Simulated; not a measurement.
C3H10AlN can be A, `CN(C)[CH2][AlH2]`, or B, `CC[N](C)[AlH2]`.

Calculated with an electronic-structure code (gas phase, PBE0-D4/def2-TZVP geometries, no zero-point term in ΔE). CCSD(T)/CBS adds triple-zeta CCSD(T) − MP2 to the extrapolated MP2 energy (def2 sets, frozen cores). Functionals use def2-TZVPP. B3LYP here is the variant with VWN-RPA as its local correlation; programs differ in this. Each species was taken in one conformer, which may not be the lowest.

Problem. Which isomer does CCSD(T)/CBS put lower? Give the gap. (An estimate is asked.)

Solution. The calculation gave: B, by 135.5 kJ/mol.

Problem. Give E(B) − E(A) in kJ/mol with MP2/def2-TZVPP, B3LYP-D4, PBE-D4, r2SCAN-D4, B2PLYP, CCSD/def2-TZVPP, HF/def2-TZVPP. (Best estimate.)

Solution. Computed: MP2/def2-TZVPP -138.3, B3LYP-D4 -134.4, PBE-D4 -129.6, r2SCAN-D4 -136.2, B2PLYP -136.3, CCSD/def2-TZVPP -135.9, HF/def2-TZVPP -134.9. None reverses the order clearly.

Problem. Does the order hold for the free energy at 298.15 K (harmonic terms from PBE0-D4)? (Estimate.)

Solution. The program gave: Yes: G(B) − G(A) = -128.3 kJ/mol, for one conformer each.

Largest T1 diagnostic: 0.012.

Leaving LDA and LC-ωPBE aside and taking each functional with its dispersion term where it has one, the values, not all of them listed here, spread over 9.1 kJ/mol, from BHLYP-D4 to revPBE-D4.

Wall-clock times of runs on species here (15 atoms): PBE-D4/def2-TZVPP single point (2 runs), 2.3 to 2.5 s each; r2SCAN-D4/def2-TZVPP single point (2 runs), 3.8 to 4 s each; B3LYP-D4/def2-TZVPP single point (2 runs), 4.6 s each; CCSD(T)/def2-TZVPP single point (2 runs), 6.8 to 8.3 min each. They ran on 4 threads of Intel Xeon Platinum 8488C (where recorded). Some hosts were shared, and the program was a development build.
